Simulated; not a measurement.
The numbers below are computed, except where a source is named.
The francium ion Fr+, 86 electrons, occupied as [Rn] (the NIST ground configuration). Code: a radial shooting solver on a logarithmic mesh with Libxc functionals. Model: scalar-relativistic Kohn-Sham, r2SCAN, spin-polarised, spherical densities, finite nucleus; meta-GGA in the generalised Kohn-Sham scheme; Fermi nuclear charge, rms radius 5.6951 fm.

Normalised radial functions P(r) = r R(r), r in bohr:

r              5p       6s       6p
0.002206   0.0143   0.0793   0.0051
0.003481   0.0294   0.0973   0.0105
0.005448   0.0587   0.1074   0.0210
0.008527   0.1123   0.0965   0.0402
0.01335    0.1992   0.0466   0.0714
0.02089    0.3077  -0.0493   0.1102
0.03269    0.3623  -0.1483   0.1295
0.05117    0.2017  -0.1291   0.0716
0.08074   -0.2504   0.0917  -0.0906
0.1264    -0.4945   0.2236  -0.1754
0.1978     0.1494  -0.1137   0.0600
0.3096     0.7263  -0.2859   0.2503
0.4845    -0.3080   0.3185  -0.1526
0.7584    -1.2989   0.2975  -0.3592
1.187     -0.7479  -0.6393   0.2893
1.873     -0.1234  -0.8249   0.7779
2.931     -0.0052  -0.3147   0.5146
4.588     0.0000  -0.0378   0.1298
7.181     0.0000  -0.0008   0.0098

5p: eigenvalue -151.95 eV, 3 radial nodes at r = 0.0642, 0.184, 0.442 bohr, <r> = 0.848 bohr, 90 % of the charge inside 1.21 bohr. 6s: eigenvalue -34.470 eV, 5 radial nodes at r = 0.0170, 0.0690, 0.177, 0.394, 0.882 bohr, <r> = 1.77 bohr, 90 % of the charge inside 2.55 bohr. 6p: eigenvalue -17.816 eV, 4 radial nodes at r = 0.0641, 0.183, 0.427, 1.01 bohr, <r> = 2.23 bohr, 90 % of the charge inside 3.25 bohr.

The run behind this needed 0.25 s (wall time) on one thread (processor not recorded).
